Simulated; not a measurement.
Frontier orbitals of C₂H₆AlClO, SMILES `C[CH2][Al]([OH])[Cl]`.

Z-matrix (Å, degrees):
```
C
C 1 1.528
H 1 1.094 2 111.6
H 1 1.093 2 111.7 3 -120.3
H 1 1.093 2 111.7 3 120.3
Al 2 1.941 1 116.1 3 -179.9
H 2 1.097 1 110.6 3 57.8
H 2 1.097 1 110.6 3 -57.6
Cl 6 2.106 2 121.5 1 0.3
O 6 1.690 2 120.3 1 -179.7
H 10 0.956 6 123.5 2 -180.0
```

The species carries charge 0 and has multiplicity 1. Geometry: relaxed with PBE0-D4/def2-TZVP. It is one conformer, not always the lowest. Basis def2-TZVPP.

```
functional  HOMO (eV)  LUMO (eV)  gap (eV)
       PBE      -6.85      -1.07      5.78
      PBE0      -8.13      -0.25      7.88
     B3LYP      -7.92      -0.56      7.36
   r2SCAN0      -8.29       0.02      8.31
   LC-ωPBE     -10.86       1.86     12.72
   ωB97M-V     -10.36       1.28     11.64
```

From PBE to PBE0 the HOMO moves by −1.28 eV and the LUMO by +0.82 eV, and with ωB97M-V by −3.50 and +2.35 eV, so the gap grows from 5.78 to 11.63 eV with exact exchange. A positive LUMO is unbound and depends on the basis.

B3LYP here is the variant with VWN-RPA as its local correlation; programs differ in this. LC-ωPBE has ω = 0.4 bohr⁻¹.

Wall times of runs on this molecule (11 atoms): PBE0-D4/def2-TZVPP single point, 3 s; B97M-V/def2-TZVPP single point, 9 s; wB97M-V/def2-TZVPP single point, 11 s; PBE0-D4/def2-TZVP relaxation, 62 s; PBE0-D4/def2-TZVP vibrational analysis, 2.5 min. They ran on 4 threads of Arm Neoverse V2. The hosts were shared, so the times are rough. The program was a development build.
